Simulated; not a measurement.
The numbers below are computed, except where a source is named.
Excited configurations of Pa: one electron is placed in a higher orbital outside [Rn] 5f2 7s2. The ground configuration is [Rn] 5f2 6d1 7s2. Code: a radial shooting solver on a logarithmic mesh with Libxc functionals. Model: scalar-relativistic Kohn-Sham, PBE, spin-polarised, spherical densities, finite nucleus; open shells are filled with parallel spins first (spin-orbit coupling, left out, can overturn this in heavy ions); Fermi nuclear charge, rms radius 5.6995 fm. Excitation = E - E(ground); binding = E(ion) - E, where the ion is the core of charge +1; n* = 1/sqrt(2 binding) in atomic units, and the quantum defect is n - n*.

6f: excitation (eV) 4.668; binding (eV) 0.990; n* 3.707; quantum defect 2.293; eigenvalue (eV) -0.468; <r> (bohr) 15.95
7p: excitation (eV) 1.719; binding (eV) 3.939; n* 1.859; quantum defect 5.141; eigenvalue (eV) -2.174; <r> (bohr) 5.506
7d: excitation (eV) 4.074; binding (eV) 1.584; n* 2.931; quantum defect 4.069; eigenvalue (eV) -0.809; <r> (bohr) 11.06
7f: excitation (eV) 4.950; binding (eV) 0.708; n* 4.384; quantum defect 2.616; eigenvalue (eV) -0.400; <r> (bohr) 26.88

The Delta-SCF ionisation energy is 5.658 eV (NIST Atomic Spectra Database: 5.9 eV, semi-empirical). Self-interaction in the functional shifts the binding energies and quantum defects, so they are the method's values and not measured ones. Open shells are spherical and high-spin; term and fine-structure splittings are not resolved. Spin-orbit splitting is averaged out at the scalar-relativistic level.

Time and hardware: 6 timed runs behind this took 0.45 to 0.82 s of wall time each (median 0.53 s), on one thread of Arm Neoverse N1. The hosts were shared, so the times are rough.
